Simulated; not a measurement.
I1.5+, configuration [Kr] 4d10 5s2 5p(up 2, down 1.5) (fractional occupations, a model configuration).

Calculated with a radial shooting solver on a logarithmic mesh with Libxc functionals: scalar-relativistic Kohn-Sham, PBE, spin-polarised, spherical densities, finite nucleus; Fermi nuclear charge, rms radius 4.75 fm.

Energy parts (eV):
total: -193620.810
kinetic: 203223.251
electron-nucleus: -467733.030
Hartree: 75802.020
exchange-correlation: -4913.051

Orbitals (lengths in bohr, moments of r in powers of bohr):
| orbital | occ. | eigenvalue (eV) | <r^4> | <r> | <1/r> |
|---|---|---|---|---|---|
| 1s up | 1 | -32997.47 | 2.642e-06 | 0.02722 | 56.83 |
| 1s down | 1 | -32997.45 | 2.642e-06 | 0.02722 | 56.83 |
| 2s up | 1 | -5110.936 | 0.0004503 | 0.1172 | 13.02 |
| 2s down | 1 | -5110.928 | 0.0004503 | 0.1172 | 13.02 |
| 2p up | 3 | -4588.964 | 0.0003256 | 0.1025 | 12.46 |
| 2p down | 3 | -4588.949 | 0.0003256 | 0.1025 | 12.46 |
| 3s up | 1 | -1043.461 | 0.01932 | 0.3141 | 4.668 |
| 3s down | 1 | -1043.445 | 0.01932 | 0.3141 | 4.668 |
| 3p up | 3 | -874.2909 | 0.02030 | 0.3121 | 4.437 |
| 3p down | 3 | -874.2731 | 0.02030 | 0.3121 | 4.437 |
| 3d up | 5 | -620.9078 | 0.01774 | 0.2886 | 4.200 |
| 3d down | 5 | -620.8908 | 0.01774 | 0.2886 | 4.200 |
| 4s up | 1 | -195.4379 | 0.5629 | 0.7399 | 1.886 |
| 4s down | 1 | -195.4004 | 0.5626 | 0.7399 | 1.886 |
| 4p up | 3 | -142.4163 | 0.7772 | 0.7918 | 1.727 |
| 4p down | 3 | -142.3776 | 0.7763 | 0.7917 | 1.727 |
| 4d up | 5 | -65.0886 | 1.681 | 0.9198 | 1.443 |
| 4d down | 5 | -65.0264 | 1.670 | 0.9189 | 1.443 |
| 5s up | 1 | -31.2093 | 24.63 | 1.899 | 0.6854 |
| 5s down | 1 | -30.8299 | 24.65 | 1.898 | 0.6868 |
| 5p up | 2 | -20.0106 | 51.88 | 2.260 | 0.5685 |
| 5p down | 1.5 | -19.6151 | 52.72 | 2.265 | 0.5679 |

The highest occupied level is 5p down at -19.615 eV. Summed over all electrons, <r^2> = 45.84 bohr^2, which gives a Langevin (diamagnetic) susceptibility term of -36.3 x 10^-6 cm^3/mol. The electron density at the nucleus is 2.57e+05 e/bohr^3 (large components only). The density falls to 0.001 e/bohr^3 at r = 4.05 bohr. Spin moment in Bohr magnetons: 0.5. The spin density at the nucleus is -0.4884 e/bohr^3 (1s -0.0809, 2s 0.0228, 3s 0.0160, 4s 0.0595, 5s -0.5058).

The calculation behind this took 0.29 s of wall time on one thread (processor not recorded).
